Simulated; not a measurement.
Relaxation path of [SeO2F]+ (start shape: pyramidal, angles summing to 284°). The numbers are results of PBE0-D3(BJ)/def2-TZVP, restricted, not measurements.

```xyz
4

Se     0.0102     0.0176     0.6773
O      1.4283     0.0176    -0.2088
O     -0.6989     1.2457    -0.2088
F     -0.7396    -1.2810    -0.2596
```
Charge +1, spin multiplicity 1.

Energy above the end point at the optimiser's evaluations (trial steps that it rejected included):

```
evaluation | kcal/mol
        1 | ############################## 69.73
        2 | ################### 43.72
        3 | ###### 14.64
        4 | # 2.27
        5 |  0.34
        6 |  0.06
        7 |  0.00
        8 |  0.00
```

Distances along the way (Å):

```tsv
evaluation	O2–O3
1	2.46
2	2.18
3	1.81
5	1.54
6	1.50
8	1.50
```

Outcome: it rearranges (formed O2–O3), and the centre is pyramidal, angles summing to 256°, with a short O···O contact of 1.50 Å, SMILES F[se+]1oo1; minimum (Cs).
